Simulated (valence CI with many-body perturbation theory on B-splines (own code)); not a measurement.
**Og47+: calculated level list**

Computed by configuration interaction combined with many-body perturbation theory (CI+MBPT): three valence electrons over a frozen Dirac-Fock core [Xe] 4f14, a basis of 9 s, 9 p, 10 d, 8 f, 5 g, 3 h, 1 i functions for each j, with the one-electron correlation potential Σ1, the two-electron term Σ2, the three-electron term Σ3, Breit, model QED; selected CI, second order for the rest (own B-spline code, finite nucleus).

No measured spectrum was set against this ion. As an estimate, large intervals hold to a few tenths of a per cent, small ones and those within an open d or f shell to about a per cent. The list stops below the first excitations out of the core. Only levels of the ground parity were solved; by the run's estimate the other parity begins above the list, which can be wrong where configurations are misplaced. The start configuration was taken from a lighter ion of the sequence.

Levels 1 to 16 of 16, with energies above the lowest level, (5d3/2^3) J=3/2. "Leading %" is the weight of the configuration and term that name the level; weights of strongly mixed levels are sums over their largest components and can fall short. In the jj column 3d3/2^4 stands for four electrons in 3d with j = 3/2. Lifetimes count E1, E2, E3, M1 and M2 decay at the calculated energies, and are blank where another channel may lead or the interval is too uncertain; long ones can be off by a factor of two.

```
No.  Configuration  Term     J  E (cm⁻¹)  Leading %      g  Second component  Lifetime             Leading jj
  1            5d³    ²D   3/2         0         43  0.764       38 % 5d³ ⁴F                  5d3/2^3 (100 %)
  2            5d³    ⁴F   5/2    427400         78  1.065       19 % 5d³ ²D    604 ns  5d3/2^2 5d5/2 (100 %)
  3            5d³    ⁴P   3/2    441880         38  1.154       35 % 5d³ ⁴F    780 ns  5d3/2^2 5d5/2 (100 %)
  4            5d³    ²H   9/2    458080         50  1.025       40 % 5d³ ²G            5d3/2^2 5d5/2 (100 %)
  5            5d³    ⁴P   1/2    458200         55  1.772       44 % 5d³ ²P   2.06 μs  5d3/2^2 5d5/2 (100 %)
  6            5d³    ²G   7/2    459310         51  1.033       25 % 5d³ ⁴F    146 μs   5d3/2^2 5d5/2 (99 %)
  7            5d³    ²D   5/2    527330         52  1.201       25 % 5d³ ²F   8.99 μs   5d3/2^2 5d5/2 (99 %)
  8            5d³    ⁴F   7/2    879900         73  1.146       24 % 5d³ ²G    361 ns  5d3/2 5d5/2^2 (100 %)
  9            5d³    ⁴F   9/2    896380         47  1.132       39 % 5d³ ²H    608 ns  5d3/2 5d5/2^2 (100 %)
 10            5d³    ⁴P   3/2    906780         40  1.096       36 % 5d³ ²D    337 ns  5d3/2 5d5/2^2 (100 %)
 11            5d³    ²P   1/2    915470         55  1.555       44 % 5d³ ⁴P    490 ns  5d3/2 5d5/2^2 (100 %)
 12            5d³    ⁴P   5/2    915770         50  1.344       28 % 5d³ ²D    562 ns   5d3/2 5d5/2^2 (99 %)
 13            5d³    ²H  11/2    923430        100  1.086                     1.61 μs  5d3/2 5d5/2^2 (100 %)
 14            5d³    ²F   7/2    945540         73  1.076       25 % 5d³ ²G   1.26 μs  5d3/2 5d5/2^2 (100 %)
 15            5d³    ²F   5/2    946810         45  1.070       43 % 5d³ ²D    986 ns   5d3/2 5d5/2^2 (99 %)
 16            5d³    ²D   3/2   1004000         85  0.848       11 % 5d³ ²P    769 ns   5d3/2 5d5/2^2 (99 %)
```

The ionisation energy to 5d² ³F2 of the next ion comes out as 1932.6 eV. All 16 levels together are meant to be complete up to 1204500 cm⁻¹.

The calculation behind this took 74 s of wall time on one thread of AMD EPYC 7R43 (Zen 3). The host was shared, so the time is rough.
